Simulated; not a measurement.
Values are calculated unless marked as measured or tabulated.
Task: Coulomb parameter of the 3d shell of the cobalt ion Co2+ in the model configuration [Ar] 3d5.5 4p1.5, as a second difference U = [E(n + 0.25) + E(n - 0.25) - 2 E(n)] / (0.25)^2 with all orbitals relaxed. "Bare": the charge of the atom changes with n. "Screened": the 4p shell takes up the change at fixed total charge, which measures U(3d,3d) + U(4p,4p) - 2 U(3d,4p). Level of theory: scalar-relativistic Kohn-Sham, BLYP, spin-unpolarised, spherical densities, point nucleus (a radial shooting solver on a logarithmic mesh with Libxc functionals). Estimate both.

Result: U(bare) = 18.457 eV, U(screened by 4p) = 6.273 eV, against the Slater integral F0(3d,3d) = 27.147 eV with frozen orbitals.

Time and hardware: 5 timed runs behind this took 0.11 to 0.12 s of wall time each (median 0.11 s), on one thread (processor not recorded).
